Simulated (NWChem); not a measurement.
|  | SMILES | formula | geometry optimised at |
|---|---|---|---|
| A | [S]=[Mo](=[O])([Cl])[Cl] | MoSOCl2 | PBE0/def2-SVP |
| B | [F][Nb]([F])([F])([F])[Cl] | NbClF4 | PBE0/def2-SVP |
| C | O[SiH](O)CO | CH6O3Si | PBE0/def2-SVP |
| D | C#C/C=C/C#C | C6H4 | PBE-D3(BJ)/def2-SVP |

**Question.** Rank by dipole moment, lowest first, as NWChem gives it at CAM-B3LYP/def2-SVP; def2 core potentials past Kr. Flexible species stand in one conformer each, which need not be the lowest.

**Answer.** D (0.00 D), A (0.81 D), B (1.28 D), C (1.82 D)
